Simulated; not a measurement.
System: B2H6, net charge 0, singlet state. 
Coordinates optimised at B3LYP-D3(BJ)/def2-TZVP:
```xyz
8

B      0.8790     0.0024     0.0017
B     -0.8790    -0.0024    -0.0017
H     -0.0027     0.9741    -0.0040
H      1.4545     0.0082     1.0391
H      1.4585    -0.0002    -1.0335
H      0.0027    -0.9741     0.0040
H     -1.4585     0.0002     1.0335
H     -1.4545    -0.0082    -1.0391
```

Parts of the frozen-core correlation energy in STO-3G (hartree). Frozen orbitals: 2; correlated occupied orbitals by spin: 6 and 6; virtual: 8 and 8. No spin-orbit coupling. No relativistic terms.

```csv
term,value
reference (HF),-52.16258
MP2 opposite-spin,?
MP2 same-spin,?
CCSD correlation,-0.12130
(T),?
FCI minus CCSD(T),-0.00044
T1 diagnostic,0.005
largest doubles amplitude,0.062
```

Task: Some entries are withheld; supply them.

Result: 
- MP2 opposite-spin, value: -0.08193
- MP2 same-spin, value: -0.00731
- (T), value: -0.00143
